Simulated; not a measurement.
Isoelectronic series with 66 electrons, all held in the configuration [Xe] 4f10 6s2, which need not be the ground one along the series. Method: Dirac Kohn-Sham, BLYP, spin-unpolarised, spherical densities, finite nucleus; open shells are shared between the two j in proportion to 2j + 1; Fermi nuclear charge, rms radius of each element as measured or else 0.836 A^(1/3) + 0.57 fm; computed with a radial shooting solver on a logarithmic mesh with Libxc functionals. Total energies (hartree) and orbital eigenvalues (hartree):

ion    E (hartree)      4f7/2      4f5/2      6s1/2
Dy     -12167.9905   -0.09185   -0.12408   -0.13329
Er2+   -13097.8809   -1.32279   -1.36785   -0.69565
Yb4+   -14069.4731   -2.99709   -3.05717   -1.45872
Hf6+   -15083.2878   -5.02146   -5.09912   -2.38842
W8+    -16139.9844   -7.36041   -7.45851   -3.47182
Os10+  -17240.2906   -9.99430  -10.11601   -4.70229
Pt12+  -18385.1172  -12.91066  -13.05946   -6.07614
Hg14+  -19575.3532  -16.10098  -16.28066   -7.59138
Pb16+  -20812.0609  -19.55906  -19.77375   -9.24714
Po18+  -22096.3213  -23.28026  -23.53442  -11.04328
Rn20+  -23429.2344  -27.26097  -27.55942  -12.98023
Ra22+  -24812.5490  -31.49816  -31.84607  -15.05913
Th24+  -26247.4116  -35.98950  -36.39242  -17.28123
U26+   -27735.4762  -40.73291  -41.19679  -19.64832
Pu28+  -29278.7122  -45.72661  -46.25778  -22.16263
Cm30+  -30879.7032  -50.96888  -51.57408  -24.82706
Cf32+  -32539.2832  -56.45862  -57.14502  -27.64369
Fm34+  -34260.2759  -62.19445  -62.96964  -30.61599
No36+  -36045.7014  -68.17509  -69.04710  -33.74784
Rf38+  -37897.6849  -74.39958  -75.37689  -37.04272

4f7/2 drops below 6s1/2 between Dy and Er2+. 4f5/2 drops below 6s1/2 between Dy and Er2+.

Time and hardware: 20 timed runs behind this took 0.11 to 0.14 s of wall time each (median 0.12 s), on one thread (processor not recorded).
